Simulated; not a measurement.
Reactions of `C=C[CH2][Al]([F])[Cl]`.

Calculated with an electronic-structure code (gas phase, PBE0-D4/def2-TZVP geometries, no zero-point term in ΔE). CBS: MP2 limit from def2 TZ/QZ plus the TZ coupled-cluster correction, frozen cores. This one scheme is used for every species. Functionals use def2-TZVPP. For Ga, Sc outer-core shells are correlated without core-valence functions, which leaves a few kJ/mol of doubt a bond. Scalar relativity is left out up to krypton. Each species was taken in one conformer, which may not be the lowest.

| reaction | CCSD(T)/CBS(def2) (kcal/mol) |
| --- | --- |
| `C=C[CH2][Al]([F])[Cl]` + `[F][Sc]([Cl])[Cl]` → `C=C[CH2][Al]([Cl])[Cl]` + `[F][Sc]([F])[Cl]` | ? |
| `C=C[CH2][Al]([F])[Cl]` + `CC(C)F` → `[F][Al]([F])[Cl]` + `C=CCC(C)C` | -47.3 |
| `C=C[CH2][Al]([F])[Cl]` + SiH₄ → `[F][Al]([SiH3])[Cl]` + `C=CC` | ? |
| `C=C[CH2][Al]([F])[Cl]` + `N=C=O` → `O=C=[N][Al]([F])[Cl]` + `C=CC` | -32.2 |
| `C=C[CH2][Al]([F])[Cl]` + `C[SiH](C)C` → `C[Si](C)(C)[Al]([F])[Cl]` + `C=CC` | -0.5 |
| `C=C[CH2][Al]([F])[Cl]` + `C[SiH2][GaH][Cl]` → `C[SiH2][Al]([F])[Cl]` + `C=C[CH2][GaH][Cl]` | 3.2 |
| `C=C[CH2][Al]([F])[Cl]` + `O[SiH](Cl)CF` → `C=C[CH2][Al]([F])[F]` + `O[SiH](Cl)CCl` | -16.1 |
| `C=C[CH2][Al]([F])[Cl]` + `C=CC[SiH3]` → `C=C[CH2][AlH][Cl]` + `C=C(F)C[SiH3]` | ? |
| `C=C[CH2][Al]([F])[Cl]` + CH₃OH → `C[O][Al]([F])[Cl]` + `C=CC` | -30.6 |

Problem. Fill in the missing values. (Estimate.)

Solution. The calculation gave: `C=C[CH2][Al]([F])[Cl]` + `[F][Sc]([Cl])[Cl]` → `C=C[CH2][Al]([Cl])[Cl]` + `[F][Sc]([F])[Cl]`: +3.0 kcal/mol; `C=C[CH2][Al]([F])[Cl]` + SiH₄ → `[F][Al]([SiH3])[Cl]` + `C=CC`: -2.0 kcal/mol; `C=C[CH2][Al]([F])[Cl]` + `C=CC[SiH3]` → `C=C[CH2][AlH][Cl]` + `C=C(F)C[SiH3]`: +59.1 kcal/mol.

Largest T1 diagnostic: 0.018, for `N=C=O`.

Wall times of runs on species here (4 to 18 atoms): PBE0-D4/def2-TZVPP single point (25 runs), 0.45 to 8.5 s each on 2 to 4 threads, plus one NVIDIA H100 GPU for 2 of the runs; PBE0-D4/def2-TZVP vibrational analysis (20 runs), 9 s to 5 min each on 2 to 4 threads, plus one NVIDIA H100 GPU for one of the runs. They ran on various AMD EPYC, Arm Neoverse and Intel Xeon processors (where recorded). Some hosts and some GPUs were shared, so the times are rough. The program was a development build.
